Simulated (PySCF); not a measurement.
Al(CF3)(F)(OMe) (C2H3AlF4O), SMILES C[O][Al]([C](F)(F)F)[F]. Heavy atoms are numbered as in [Al:1]([C:2]([F:3])([F:4])[F:5])([F:6])[O:7][CH3:8]. Hydrogens are named by the atom that carries them.

Coordinates come from a PBE0-D3(BJ)/def2-SVP optimisation. The values are those of a single conformer.

These are PBE/def2-TZVP run with PySCF values and carry that method's errors.

Atomic charges (e), one atom of each kind:

```
atom        IAO  meta-Löwdin
--------  -----  -----------
Al1        1.27         1.14
C2         0.45         0.48
F3        -0.26        -0.25
F6        -0.54        -0.51
O7        -0.62        -0.58
C8 (CH3)  -0.20        -0.12
H on C8    0.15         0.12
```
